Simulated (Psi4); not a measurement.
H$_{6}$GeSi, charge -1, doublet, at the geometry of the source list (a state made from the parent by changing its charge; the spin is typed, not shown lowest) (a gas-phase anion, which may not be bound at this level), with bond 8-2 at 2.0 times its length.

Here is a job for Psi4.
```
memory 2 GB

molecule mol {
-1 2
  Si   -1.211100    0.123300    0.021700
  Ge    1.105600   -0.108200   -0.020100
  H    -1.781500   -0.709800    1.081000
  H    -1.582200    1.516300    0.266700
  H    -1.775700   -0.295200   -1.262100
  H     1.611000   -1.425500   -0.541400
  H     1.845800    0.893200   -0.858400
  H     2.470800    0.120200    2.645300
}

set basis sto-3g
set reference uks

energy('m06-2x')
print_variables()
```

Problem. Estimate the <S^2> that Psi4 1.11 with M06-2X/STO-3G returns for this input.

Solution. 0.750

Problem. Estimate the total energy that M06-2X/STO-3G returns for this input.

Solution. -2342.4856 Eh

Problem. Estimate the number of basis functions that M06-2X/STO-3G returns for this input.

Solution. 33

Problem. What is the computed nuclear repulsion energy (M06-2X/STO-3G)?

Solution. 169.7839 Eh

A gas-phase anion may not be bound at this level; its values then depend on the basis.

These values belong to the state on which the SCF converged, which isn't shown to be the lowest.
